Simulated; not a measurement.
Valence configurations of At. Calculated with a radial shooting solver on a logarithmic mesh with Libxc functionals: Dirac Kohn-Sham, PBE, spin-unpolarised, spherical densities, point nucleus; open shells fill j = l - 1/2 first. Energies are relative to [Hg] 6p5; eigenvalues in eV.

[Hg] 6p5: E (eV) 0.000; e(4f5/2) -196.94; e(4f7/2) -190.45; e(5d3/2) -41.438; e(5d5/2) -37.528; e(6p1/2) -8.707
[Xe] 4f14 5d10 6s1 6p6: E (eV) 13.494; e(4f5/2) -198.89; e(4f7/2) -192.39; e(5d3/2) -43.215; e(5d5/2) -39.282; e(6p1/2) -9.574
[Xe] 4f14 5d9.5 6s2 6p5.5: E (eV) 16.341; e(4f5/2) -200.26; e(4f7/2) -193.77; e(5d3/2) -43.856; e(5d5/2) -39.874; e(6p1/2) -9.413
[Xe] 4f14 5d9 6s2 6p6: E (eV) 33.605; e(4f5/2) -203.59; e(4f7/2) -197.09; e(5d3/2) -46.257; e(5d5/2) -42.201; e(6p1/2) -10.108
[Xe] 4f13.5 5d10 6s2 6p5.5: E (eV) 94.879; e(4f5/2) -207.73; e(4f7/2) -201.15; e(5d3/2) -44.962; e(5d5/2) -40.875; e(6p1/2) -9.456
[Xe] 4f13 5d10 6s2 6p6: E (eV) 194.89; e(4f5/2) -218.66; e(4f7/2) -211.99; e(5d3/2) -48.531; e(5d5/2) -44.266; e(6p1/2) -10.203

NIST lists [Hg] 6p5 as the ground configuration; this level of theory agrees among the configurations tried. The energies are those of spherical spin-averaged densities, not of single terms.

Timing: 6 timed runs behind this took 0.16 s of wall time each, on one thread (processor not recorded).
